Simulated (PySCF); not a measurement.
SMILES [Si](N(C)[CH2])(C)(C)C, doublet (GFN2-xTB optimised geometry):

```
21

C     -0.552    -1.974    -1.666
N     -0.895    -0.665    -1.416
C     -1.687    -0.043    -2.448
Si    -0.295     0.167     0.000
C     -0.937     1.958     0.000
C      1.617     0.167     0.000
C     -0.912    -0.736     1.567
H     -0.044    -2.518    -0.897
H     -1.066    -2.501    -2.445
H     -1.142    -0.027    -3.396
H     -1.933     0.976    -2.170
H     -2.616    -0.600    -2.602
H     -0.594     2.518    -0.864
H     -2.021     2.005     0.025
H     -0.573     2.473     0.882
H      2.004    -0.843    -0.092
H      2.013     0.586     0.920
H      2.021     0.746    -0.826
H     -1.996    -0.731     1.636
H     -0.591    -1.773     1.574
H     -0.524    -0.270     2.467
```

Calculation: PySCF 2.14.0 with unrestricted PBE0/def2-SVP.

**Question.** What are the frontier orbital energies (α orbitals alone; a β orbital can be the lowest empty one) and the dipole moment?

**Answer.** HOMO-2 -8.51 eV, HOMO-1 -7.97 eV, HOMO -3.91 eV, LUMO 1.55 eV, LUMO+1 2.34 eV; dipole moment 1.07 D.

On the same geometry unrestricted PBE/def2-SVP (PySCF 2.14.0) gives HOMO-2 -7.17 eV, HOMO-1 -6.53 eV, HOMO -2.58 eV, LUMO 0.72 eV, LUMO+1 1.45 eV; dipole moment 1.16 D.

Meta-Löwdin charges at PBE0/def2-SVP: C1 -0.27, N2 -0.34, C3 -0.19, Si4 0.97, C5 -0.56, C6 -0.56, C7 -0.56, H8 0.10, H9 0.10, H10 0.09, H11 0.10, H12 0.09, H13 0.11, H14 0.11, H15 0.12, H16 0.11, H17 0.11, H18 0.11, H19 0.11, H20 0.11, H21 0.11.
